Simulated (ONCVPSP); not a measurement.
**Building the ONCV potential for Md (PBE, fully relativistic).**

- Element: mendelevium (Md)
- Generator: ONCVPSP 4.0.1
- Type: optimised norm-conserving Vanderbilt (ONCV)
- Functional: PBE
- Relativity: fully relativistic
- Frozen core: [Xe] 4f14 5d10
- Valence charge: 23
- Reference configuration: 5f13 6s2 6p6 7s2
- Partial waves: 6s+7s: rc 2.54 bohr, ncon 3, nbas 6, qcut 5.6 1/bohr, 2 projectors; 6p: rc 2.04 bohr, ncon 5, nbas 9, qcut 5.4 1/bohr, 2 projectors, debl 0.7 Ha; d scattering state at 0.07 Ha: rc 2.66 bohr, ncon 4, nbas 7, qcut 4.9 1/bohr, 1 projector; 5f: rc 1.26 bohr, ncon 4, nbas 7, qcut 10.2 1/bohr, 2 projectors, debl 4 Ha
- Local potential: polynomial inside 0.96 bohr (lpopt 3, dvloc0 0 Ha)
- Core correction: none

Open shells are filled in proportion to 2j + 1.

In the p channel the program set the typed energies aside and used -0.805, 0.250 Ha (j = l + 1/2; the other j can differ). In the d channel the program set the typed energies aside and used 0.050 Ha (j = l + 1/2; the other j can differ).

All-electron outer shells of the reference configuration (PBE, scalar-relativistic, ld1.x):

| shell | level (eV) | outermost node (bohr) | outermost maximum (bohr) |
| --- | --- | --- | --- |
| 6s | -62.01 | 0.65 | 1.12 |
| 6p | -25.26 | 0.75 | 1.38 |
| 5f | -5.39 | 0.36 | 0.81 |
| 7s | -4.09 | 1.47 | 3.15 |

Task: Does the generator finish with these settings?

Result: Yes, a potential is produced and its reference levels are reproduced.

Task: Estimate the cutoffs (Ha) at which the residual kinetic energy of the hardest occupied pseudo-wave falls to 1 and 0.1 mHa per electron.

Result: 111 Ha and 133 Ha.

Task: What does a ghost test show?

Result: Ghosts flagged at negative energy: s at -150.1 eV, p3/2 at -16.7 eV (a further GHOST(-) flag falls on a real empty level of the atom); GHOST(+) flagged for d5/2 at 4.2 eV, d3/2 at 15.8 eV, p1/2 at 53.9 eV. A true bound ghost makes a file unfit for plane-wave use.

Task: Which valence shell sets the plane-wave cutoff?

Result: 5f: 111 Ha for 1 mHa per electron, against 13 Ha for 6p.

Task: Tests: 5f13 6s2 6p6 7s1; 5f13 6s2 6p6 7s0; 5f12 6s2 6p6 7s0; 5f13 6s2 6p6 7s0 7p1. Which has the largest error in its energy relative to the reference configuration, and how large is it?

Result: 5f12 6s2 6p6 7s0, with +32 meV (all-electron minus pseudo) on +47.23 eV.

Cost: the ONCVPSP run behind this needed 12 s of wall time on one thread (processor not recorded).
